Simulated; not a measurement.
Neutral beryllium, 4 electrons, occupied as [He] 2s2.

All-electron calculation, scalar-relativistic Kohn-Sham, SOGGA, spin-polarised, spherical densities, point nucleus. Program: a radial shooting solver on a logarithmic mesh with Libxc functionals.

Energy parts (hartree):
| part | energy |
|---|---|
| total | -14.51229 |
| kinetic | 14.44606 |
| electron-nucleus | -33.50681 |
| Hartree | 7.13697 |
| exchange-correlation | -2.58851 |

Orbitals (lengths in bohr, moments of r in powers of bohr; <r^-3> diverges for s and p1/2; r(90%) holds 90 % of the orbital's charge):
orbital  occ.  eigenvalue (hartree)     <r>  <r^-3>  r(90%)
1s          2              -3.86879  0.4221       -   0.761
2s          2              -0.20109   2.618       -    4.15
2p          0              -0.06971   3.242  0.2683    5.51

The highest occupied level is 2s at -5.472 eV. For comparison, the ionisation energy in NIST's Atomic Spectra Database is 9.323 eV (measured). In exact Kohn-Sham theory the highest level is minus the ionisation energy, but local and semilocal functionals leave it too shallow, through self-interaction and a potential that decays too fast; potentials with the right tail come closer. Summed over all electrons, <r^2> = 16.94 bohr^2, which gives a Langevin (diamagnetic) susceptibility term of -13.4 x 10^-6 cm^3/mol.

Run time: the calculation behind this needed 0.07 s of wall time on one thread (processor not recorded).
